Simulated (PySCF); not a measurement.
Assignment exercise: C5H8O2

Bonds (- single, = double, # triple, : aromatic): C1=C2 1.334 Å, C2-C3 1.483 Å, C3=O4 1.206 Å, C3-O5 1.338 Å, O5-C6 1.425 Å, C6-C7 1.506 Å. C1 carries H8, H9; C2 carries H10; C6 carries H11, H12; C7 carries H13, H14, H15. H9 is cis to C3; H8 is trans to C3.

- shielding tensors at wB97X-D/pcSseg-2 (GIAO)
- J couplings at B3LYP/pcJ-1 (without the spin–dipole term)
- geometry: PBE0-D3(BJ)/def2-SVP
- program: PySCF 2.14.0 with density-fitted response routines
- a single conformation, averaged over atoms made equivalent by symmetry, fast rotation or ring inversion, relativity neglected, gas phase

Chemical shifts δ = σref − σ; ¹³C, ¹H against TMS, all at this level.

Question: Assign these signals to the numbered atoms. ¹³C{¹H} NMR (computed): δ 175.6 (C), 146.0 (CH2), 141.1 (CH), 63.6 (CH2), 15.7 (CH3).

Answer: 
| δ (ppm) | atoms | environment | reason |
| --- | --- | --- | --- |
| 175.6 | C3 | ester carbonyl carbon | lone-pair donation from the attached heteroatom keeps it upfield of a ketone carbonyl |
| 146.0 | C1 | β carbon of a C=C–C=O unit | conjugation with the carbonyl draws π density from the β position |
| 141.1 | C2 | α carbon of a C=C–C=O unit | as expected for a trigonal carbon in a double bond |
| 63.6 | C6 | sp3 CH2 bonded to O | pulled downfield by the heteroatom |
| 15.7 | C7 | methyl carbon | aliphatic region, no heteroatom directly attached |

Question: Assign these signals to the numbered atoms. ¹H NMR (300 MHz, computed): δ 7.08 (dd, J = 18.7, 2.6 Hz, 1H), 6.40 (dd, J = 18.7, 11.3 Hz, 1H), 6.13 (dd, J = 11.3, 2.6 Hz, 1H), 3.95 (q, J = 8.2 Hz, 2H), 1.27 (t, J = 8.2 Hz, 3H).

Answer: 
7.08 → H9, hydrogen on a β carbon of a C=C–C=O unit: a vinylic proton, deshielded by the sp2 carbon and the C=C anisotropy
6.40 → H10, hydrogen on an α carbon of a C=C–C=O unit: attached to an sp2 carbon and in the plane of the double bond
6.13 → H8, hydrogen on a β carbon of a C=C–C=O unit: olefinic region
3.95 → H11/H12, hydrogen on an sp3 CH2 bonded to O: its carbon carries O, hence the downfield position
1.27 → H13/H14/H15, hydrogen on a methyl carbon

Splittings below 1 Hz are ignored in the labels, and close J values are merged. Unscaled 3J(H,H) at this level run about 10 % above measured values. Shifts are as computed. Against solution values, carbons near 30 ppm lie about +3 ppm off and those near 130 ppm about +10 ppm. Of 1211 compounds with measured shifts, 218 miss one by over three times the rms of a fit or turn the order of signals round; such compounds aren't used in these exercises.

Wall times with 15 atoms in the input: B3LYP/pcJ-1 indirect spin-spin coupling, 38 s; wB97X-D/pcSseg-2 NMR shielding, 66 s. They ran on one thread (processor not recorded). Each time covers all that its run computed.
